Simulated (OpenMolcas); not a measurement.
A run on Pa4+ with its 6 nearest chloride ions at 2.699 Å, on the Zr site of Cs2ZrCl6 (a = 10.407 Å, distance in the model lattice 2.446 Å). The rest of the host is ab initio model potentials to 7.6 Å and point charges beyond; the distance is set by hand and nothing relaxes. Ligand basis ANO-RCC-VDZP.

```yaml
Program: OpenMolcas
Method: "SS-CASPT2, IPEA 0.25 Eh, imaginary shift 0.1 Eh (closed shells correlated: 6s 6p and the ligand valence shells)"
Basis: ANO-RCC-VDZP [8s7p5d3f1g]
Scalar_Hamiltonian: DKH2, point nucleus
Active_space: 1 electron in 7 orbitals (5f)
State_averaging: 2S+1 = 2 odd, 7 roots
Spin-orbit_coupling: state interaction with AMFI integrals over the reference wave functions
```

192 basis functions. Blocks (2S+1, parity, CSFs, roots kept): 2, odd, 7, 7.

**Question.** How long do the CASPT2 steps take on 1 thread of Arm Neoverse V1, on a shared host?

**Answer.** About 42 s of wall time, without the integral step.
